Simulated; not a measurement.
All-electron atom: Cf in [Rn] 5f10 7s2. Method: scalar-relativistic Kohn-Sham, RPBE, spin-unpolarised, spherical densities, finite nucleus; Fermi nuclear charge, rms radius 5.84 fm (estimated from 0.836 A^(1/3) + 0.57 fm); computed with a radial shooting solver on a logarithmic mesh with Libxc functionals.

Unscreened Slater integrals over Kohn-Sham orbitals (hartree). Empty in this configuration: 7p.

| integral | value |
|---|---|
| F0(7s,7s) | 0.22711 |
| F0(7s,5f) | 0.29117 |
| G3(7s,5f) | 0.015093 |
| F0(7s,6p) | 0.28405 |
| G1(7s,6p) | 0.025840 |
| F0(7s,6s) | 0.28978 |
| G0(7s,6s) | 0.0090691 |
| F0(7s,7p) | 0.16468 |
| G1(7s,7p) | 0.078176 |
| F0(5f,5f) | 0.76887 |
| F2(5f,5f) | 0.37367 |
| F4(5f,5f) | 0.24178 |
| F6(5f,5f) | 0.17680 |
| F0(5f,6p) | 0.61179 |
| F2(5f,6p) | 0.26688 |
| G2(5f,6p) | 0.17870 |
| G4(5f,6p) | 0.13020 |
| F0(5f,6s) | 0.71666 |
| G3(5f,6s) | 0.22350 |
| F0(5f,7p) | 0.18170 |
| F2(5f,7p) | 0.019162 |
| G2(5f,7p) | 0.0045053 |
| G4(5f,7p) | 0.0038852 |
| F0(6p,6p) | 0.54363 |
| F2(6p,6p) | 0.29559 |
| F0(6p,6s) | 0.60091 |
| G1(6p,6s) | 0.36486 |
| F0(6p,7p) | 0.17954 |
| F2(6p,7p) | 0.027912 |
| G0(6p,7p) | 0.0041356 |
| G2(6p,7p) | 0.0054933 |
| F0(6s,6s) | 0.68983 |
| F0(6s,7p) | 0.18128 |
| G1(6s,7p) | 0.0072712 |
| F0(7p,7p) | 0.13790 |
| F2(7p,7p) | 0.072361 |

Derived for the open shells (J is the average intra-shell exchange parameter used in DFT+U). 5f: F4/F2 = 0.647, F6/F2 = 0.473, J = (286 F2 + 195 F4 + 250 F6)/6435 = 0.03080 hartree.

Run time: the run behind this took 0.21 s of wall time on one thread (processor not recorded).
